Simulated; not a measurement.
The numbers below are computed, except where a source is named.
Question: All-electron atom: Th73+ in [Ne] 3s2 3p5. Level of theory: Dirac Kohn-Sham, PBE, spin-unpolarised, spherical densities, finite nucleus; open shells fill j = l - 1/2 first; Fermi nuclear charge, rms radius 5.7848 fm (a radial shooting solver on a logarithmic mesh with Libxc functionals). Some entries of the table are withheld. Estimate them.

orbital,occ.,eigenvalue (hartree),<r^2> (bohr^2)
1s1/2,2,-4265.271,0.0002786
2s1/2,2,-974.2613,0.004045
2p1/2,2,-950.2151,(1)
2p3/2,4,-821.8522,(2)
3s1/2,2,(3),(4)
3p1/2,2,-376.4489,0.02079
3p3/2,3,-342.2328,0.02543

Answer: 
(1) 2p1/2 <r^2> (bohr^2): 0.002793
(2) 2p3/2 <r^2> (bohr^2): 0.003909
(3) 3s1/2 eigenvalue (hartree): -385.5550
(4) 3s1/2 <r^2> (bohr^2): 0.02349

Timing: the run behind this needed 0.04 s of wall time on one thread (processor not recorded).
